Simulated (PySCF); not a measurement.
Isomers of C5H4F2 side by side.

PySCF, PBE0/def2-SVPD, density fitting, gas phase; each molecule at its own GFN2-xTB geometry, one conformer. Singlet excitations by full TDDFT with frozen cores and triplets by Tamm–Dancoff TDDFT. 

Torsions of the conformers computed, which needn't be the lowest (atom-mapped SMILES):
- `[CH:1]#[C:2]/[C:3](=[CH:4]\[F:5])[CH2:6][F:7]`: C2–C3–C6–F7 180°
- `[CH:1]#[C:2][C:3](=[CH2:4])[CH:5]([F:6])[F:7]`: C2–C3–C5–F6 -168°
- `[F:1]/[CH:2]=[C:3](\[F:4])[C:5]1=[CH:6][CH2:7]1`: C2–C3–C5–C6 180°
- `[CH:1]#[C:2]/[C:3]([F:4])=[CH:5]\[CH2:6][F:7]`: C3–C5–C6–F7 -132°

Reference: `C#C/C(=C\F)CF`, with HOMO energy -7.28 eV, LUMO energy -1.01 eV, lowest singlet excitation 5.70 eV, lowest triplet excitation 3.49 eV, mean polarisability 61.5 au and dipole moment 1.45 D.

Changes against it:

```
            molecule  Δ electronic energy (kcal/mol)  Δ HOMO energy (eV)  Δ LUMO energy (eV)  Δ lowest singlet excitation (eV)  Δ lowest triplet excitation (eV)  Δ mean polarisability (au)  Δ dipole moment (D)
     F/C=C(\F)C1=CC1                            +9.2               +0.39               -0.37                             -0.46                             -0.63                        +1.8                +0.77
C#C[C@@]1(F)C[C@H]1F                            +8.7               -0.51               +0.84                             +0.06                             +1.65                        -4.6                -0.15
       C#C/C(F)=C\CF                            +0.6               -0.30               -0.43                             -0.14                             -0.11                        +0.9                +0.63
```

Rows whose labels were lost:

```
row  Δ electronic energy (kcal/mol)  Δ HOMO energy (eV)  Δ LUMO energy (eV)  Δ lowest singlet excitation (eV)  Δ lowest triplet excitation (eV)  Δ mean polarisability (au)  Δ dipole moment (D)
  P                           -40.5               +0.47               +0.14                             -0.41                             -0.33                        -5.5                +1.51
  Q                            -5.6               -0.40               -0.50                             -0.34                             -0.09                        -0.2                +0.64
```

Task: Which row belongs to which of `C#CC(=C)C(F)F` and `FC1=CCC=C1F`?

Result: P = `FC1=CCC=C1F` and Q = `C#CC(=C)C(F)F`. P and Q are told apart most clearly by the electronic energy (-40.5 against -5.6 kcal/mol); Q lies nearest to the labelled row of `C#C/C(F)=C\CF`.

Task: Which row has the smallest HOMO–LUMO gap and which the largest, and does the HOMO or the LUMO shift more there?

Result: Smallest, counted from the reference: `F/C=C(\F)C1=CC1`, -0.76 eV (HOMO +0.39, LUMO -0.37), the larger shift being that of neither alone. Largest: `C#C[C@@]1(F)C[C@H]1F`, +1.35 eV (HOMO -0.51, LUMO +0.84), the larger shift being that of the LUMO.

Timing: 6 timed runs behind this (TDDFT PBE0/def2-SVPD; inputs of 11 atoms) needed 39 to 47 s of wall time each (median 40 s), on one thread of Arm Neoverse N1. The hosts were shared, so the times are rough.
